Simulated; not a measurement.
Gas-phase electronic energies from the program, PBE0-D4/def2-TZVP geometries. CBS: MP2 limit from def2 TZ/QZ plus the TZ coupled-cluster correction, frozen cores. Functionals use def2-TZVPP. B3LYP here is the variant with VWN-RPA as its local correlation; programs differ in this. def2 core potentials past Kr. For Sb outer-core shells are correlated without core-valence functions, which leaves a few kJ/mol of doubt a bond. One conformer a species, not always the lowest.

Reaction (formal exchange of groups at the Sb–C bond): `[CH3][SbH2]` + `OC[SiH2]CCl` → `ClC[SiH2][SbH2]` + `CCO`

| level | ΔE (kcal/mol) | difference from CCSD(T)/CBS |
| --- | --- | --- |
| PBE-D4 | -11.1 | -0.4 |
| r2SCAN-D4 | -10.6 | 0.1 |
| PBE0-D4 | -12.0 | -1.3 |
| B3LYP-D4 | -10.1 | 0.6 |
| ωB97X-V | -10.4 | 0.3 |
| ωB97M-V | -9.8 | 0.9 |
| B2PLYP | -10.1 | 0.6 |
| PBE | -11.1 | -0.4 |
| r2SCAN | -10.6 | 0.1 |
| PBE0 | -12.0 | -1.3 |
| B3LYP | -10.1 | 0.6 |
| HF/def2-TZVPP | -11.7 | -1.0 |
| MP2/def2-TZVPP | -10.5 | 0.2 |
| SCS-MP2/def2-TZVPP | -10.0 | 0.7 |
| CCSD/def2-TZVPP | -10.3 | 0.4 |
| CCSD(T)/def2-TZVPP | -10.1 | 0.6 |
| HF/def2-QZVPP | -11.6 | -0.9 |
| MP2/def2-QZVPP | -10.8 | -0.1 |
| SCS-MP2/def2-QZVPP | -10.3 | 0.4 |
| HF/CBS(def2) | -11.5 | -0.8 |
| MP2/CBS(def2) | -11.1 | -0.4 |
| CCSD/CBS(def2) | -11.0 | -0.3 |
| CCSD(T)/CBS | -10.7 | 0 |

Largest T1 diagnostic among the species: 0.013.

In def2-TZVPP, CCSD(T) changes the Hartree–Fock value by +1.7 kcal/mol (the triples alone add +0.3 kcal/mol) and MP2 changes it by +1.2 kcal/mol. From PBE to PBE0 (25 % exact exchange), in def2-TZVPP and without D4, ΔE moves by −0.9 kcal/mol.

CCSD(T)/CBS has its own doubt, a few kJ/mol and more with outer-core shells, so smaller differences from it don't rank the levels.

Wall-clock times of runs on species here (7 to 12 atoms): PBE-D4/def2-TZVPP single point (4 runs), 1.3 to 3.1 s each; B3LYP-D4/def2-TZVPP single point (4 runs), 2.4 to 6.5 s each; B97M-V/def2-TZVPP single point (3 runs), 3.4 to 8.5 s each; wB97M-V/def2-TZVPP single point (4 runs), 4.9 to 15 s each; PBE0-D4/def2-TZVP relaxation (4 runs), 7 to 31 s each; CCSD(T)/def2-TZVPP single point (4 runs), 18 s to 4.1 min each. They ran on 2 to 4 threads of Arm Neoverse V1 (where recorded). Some hosts were shared, so the times are rough. The program was a development build.
